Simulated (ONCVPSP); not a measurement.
**Building the ONCV potential for caesium (PBE, scalar-relativistic).**

* Element: Cs (Z = 55)
* Generator: ONCVPSP 4.0.1
* Type: optimised norm-conserving Vanderbilt (ONCV)
* Functional: PBE
* Relativity: scalar-relativistic
* Frozen core: [Kr] 4d10
* Valence charge: 9
* Reference configuration: 5s2 5p6 5d0.5 6s0.5
* Partial waves: 5s+6s: rc 2.50 bohr, ncon 4, nbas 7, qcut 6.1 1/bohr, 3 projectors, debl 2.3 Ha; 5p: rc 3.00 bohr, ncon 4, nbas 7, qcut 5.7 1/bohr, 1 projector; 5d: rc 4.00 bohr, ncon 5, nbas 9, qcut 2.1 1/bohr, 2 projectors, debl 2.8 Ha
* Local potential: polynomial inside 1.85 bohr (lpopt 3, dvloc0 6 Ha)
* Core correction: polynomial model core, fcfact 0.15

All-electron outer shells of the reference configuration (PBE, scalar-relativistic, ld1.x):

```json
{"shell": "4d", "level (eV)": "-74.31", "outermost node (bohr)": "0.33", "outermost maximum (bohr)": "0.72"}
{"shell": "5s", "level (eV)": "-26.77", "outermost node (bohr)": "0.82", "outermost maximum (bohr)": "1.54"}
{"shell": "5p", "level (eV)": "-13.57", "outermost node (bohr)": "0.89", "outermost maximum (bohr)": "1.79"}
{"shell": "6s", "level (eV)": "-2.14", "outermost node (bohr)": "2.11", "outermost maximum (bohr)": "4.74"}
{"shell": "5d", "level (eV)": "-0.47", "outermost node (bohr)": "1.06", "outermost maximum (bohr)": "3.51"}
```

Question: Estimate the cutoffs (Ha) at which the residual kinetic energy of the hardest occupied pseudo-wave falls to 1 and 0.1 mHa per electron.

Answer: 10 Ha and 16 Ha.

Question: Does the potential have ghost states?

Answer: Ghosts flagged at negative energy: d at -44.9 eV; GHOST(+) flags only above 600 eV. A true bound ghost makes a file unfit for plane-wave use.

Its largest configuration-test error is +1.5 meV (5s2 5p6 5d0 6s0). 1 of 4 tests not solved or not reliable.

The ONCVPSP run behind this took 5.8 s of wall time on one thread (processor not recorded).
